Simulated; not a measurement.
Values are calculated unless marked as measured or tabulated.
All-electron atom: Yb2+ in [Kr] 4d10 4f14 5s1.5 5p6 5f0.5 (fractional occupations, a model configuration).

Code: a radial shooting solver on a logarithmic mesh with Libxc functionals. Model: Dirac Kohn-Sham, PBEsol, spin-unpolarised, spherical densities, finite nucleus; open shells are shared between the two j in proportion to 2j + 1; Fermi nuclear charge, rms radius 5.3108 fm.

Energy parts (eV):
total: -382809.24
kinetic: 425107.37
electron-nucleus: -949313.13
Hartree: 149278.59
exchange-correlation: -7882.07

Orbitals (lengths in bohr, moments of r in powers of bohr; r(max) is where P^2 peaks):
orbital      occ.  eigenvalue (eV)   r(max)
1s1/2           2        -61147.02  0.01237
2s1/2           2        -10371.06  0.07079
2p1/2           2        -9895.515  0.05297
2p3/2           4        -8849.095  0.05939
3s1/2           2        -2352.511   0.1997
3p1/2           2        -2142.207   0.1875
3p3/2           4        -1920.122   0.2008
3d3/2           4        -1561.337   0.1580
3d5/2           6        -1512.791   0.1618
4s1/2           2        -478.5136   0.4557
4p1/2           2        -393.3924   0.4569
4p3/2           4        -343.0959   0.4855
4d3/2           4        -202.9448   0.4862
4d5/2           6        -193.7941   0.4954
5s1/2         1.5         -74.8739    1.070
5p1/2           2         -51.5843    1.165
5p3/2           4         -45.2285    1.254
4f5/2           6         -23.7491   0.4807
4f7/2           8         -22.4173   0.4863
5f5/2    0.214286          -5.4585    6.016
5f7/2    0.285714          -5.4520    6.028

The highest occupied level is 5f7/2 at -5.452 eV. The density falls to 0.001 e/bohr^3 at r = 3.29 bohr. Summed over all electrons, <r^2> = 57.88 bohr^2, which gives a Langevin (diamagnetic) susceptibility term of -45.8 x 10^-6 cm^3/mol.

Time and hardware: the run behind this took 0.26 s of wall time on one thread (processor not recorded).
